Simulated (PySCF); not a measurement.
## Removal energies of Th⁵⁴⁺ from EOM-IP-GCCSD

Reference: closed-shell Th⁵⁴⁺, [Kr]; one electron is removed. Calculated with PySCF 2.14, two-component X2C-1e with screened spin-orbit coupling, an even-tempered Gaussian basis (18 s from 3.7 bohr⁻², ratio 2.6; 16 p from 4.8 bohr⁻², ratio 2.6; 11 d from 4.8 bohr⁻², ratio 2.6; 5 f from 4.9 bohr⁻², ratio 2.8); frozen [Ar] 3d10; the 114 highest virtual spinors dropped; of the others 74 kept and the rest restored at second order. No Breit or QED terms. Binding energies in eV.

```csv
level,Koopmans,second order,EOM-CCSD
4p1/2,3646.8,3646.8,3646.7
4p3/2,3374.9,3376.0,3376.2
```

For comparison, the ionisation energy of Th⁵⁴⁺ is 3375 ± 5 eV (theoretical estimate listed by NIST; NIST Atomic Spectra Database, ionization energies).

Time and hardware: the PySCF run behind this took 2.1 s (wall time) on one thread of Arm Neoverse V2. The host was shared with other jobs. Work shared with other runs, such as the integrals, isn't counted.
